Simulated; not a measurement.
`F[B](F)[SnH3]` + `[CH3][Sn][NH2]` → `C[B](F)[SnH3]` + `[NH2][Sn][F]`  (redistribution)

Computed with an electronic-structure code on PBE0-D4/def2-TZVP structures; ΔE is electronic, products minus reactants. CCSD(T)/CBS is the MP2 limit (def2-TZVPP, def2-QZVPP) plus CCSD(T) − MP2 in def2-TZVPP, frozen cores. DFT in def2-TZVPP. B3LYP here is the variant with VWN-RPA as its local correlation; programs differ in this. Elements past krypton have def2 core potentials. For Sn outer-core shells are correlated without core-valence functions, which leaves a few kJ/mol of doubt a bond. One conformer a species, not always the lowest.

```
             level  ΔE (kcal/mol)  difference from CCSD(T)/CBS
            PBE-D4            0.8                         -1.5
         r2SCAN-D4            1.2                         -1.1
           PBE0-D4            2.3                          0.0
          B3LYP-D4            1.4                         -0.9
           ωB97X-V            1.3                         -1.0
           ωB97M-V            2.5                          0.2
            B2PLYP            2.3                          0.0
               PBE            0.6                         -1.7
            r2SCAN            1.2                         -1.1
              PBE0            2.2                         -0.1
             B3LYP            1.1                         -1.2
     HF/def2-TZVPP            4.2                          1.9
    MP2/def2-TZVPP            4.9                          2.6
SCS-MP2/def2-TZVPP            4.3                          2.0
   CCSD/def2-TZVPP            5.2                          2.9
CCSD(T)/def2-TZVPP            5.3                          3.0
     HF/def2-QZVPP            3.6                          1.3
    MP2/def2-QZVPP            2.9                          0.6
SCS-MP2/def2-QZVPP            2.5                          0.2
      HF/CBS(def2)            3.5                          1.2
     MP2/CBS(def2)            1.9                         -0.4
    CCSD/CBS(def2)            2.2                         -0.1
       CCSD(T)/CBS            2.3                            0
```

Largest T1 diagnostic among the species: 0.017.

From PBE to PBE0 (25 % exact exchange), in def2-TZVPP and without D4, ΔE moves by +1.6 kcal/mol.

CCSD(T)/CBS has its own doubt, a few kJ/mol and more with outer-core shells, so smaller differences from it don't rank the levels.

Wall times of runs on species here (5 to 10 atoms): PBE-D4/def2-TZVPP single point (4 runs), 0.9 to 2.7 s each; B3LYP-D4/def2-TZVPP single point (4 runs), 1.1 to 4 s each; wB97X-V/def2-TZVPP single point (4 runs), 4.3 to 9 s each; wB97M-V/def2-TZVPP single point (4 runs), 3.1 to 12 s each; PBE0-D4/def2-TZVP relaxation (4 runs), 13 to 51 s each; CCSD(T)/def2-TZVPP single point (4 runs), 12 s to 2 min each. They ran on 2 to 4 threads of Arm Neoverse V1 or Arm Neoverse V2 (where recorded). Some hosts were shared, and the program was a development build.
